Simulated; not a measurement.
Values are calculated unless marked as measured or tabulated.
Question: Neutral rutherfordium: order these configurations by energy. Code: a radial shooting solver on a logarithmic mesh with Libxc functionals. Model: scalar-relativistic Kohn-Sham, PBEsol, spin-polarised, spherical densities, finite nucleus; Fermi nuclear charge, rms radius of each element as measured or else 0.836 A^(1/3) + 0.57 fm. Open shells are filled with parallel spins first. [Rn] 5f14 6d1 7s2 7p1; [Rn] 5f14 6d2 7s1 7p1; [Rn] 5f14 6d2 7s2; [Rn] 5f14 6d3 7s1.

Answer: From the lowest, in eV above it: [Rn] 5f14 6d2 7s2 0.000; [Rn] 5f14 6d1 7s2 7p1 1.627; [Rn] 5f14 6d3 7s1 2.191; [Rn] 5f14 6d2 7s1 7p1 3.571.

Cost: 4 timed runs behind this took 0.41 to 3.9 s of wall time each, on one thread (processor not recorded).
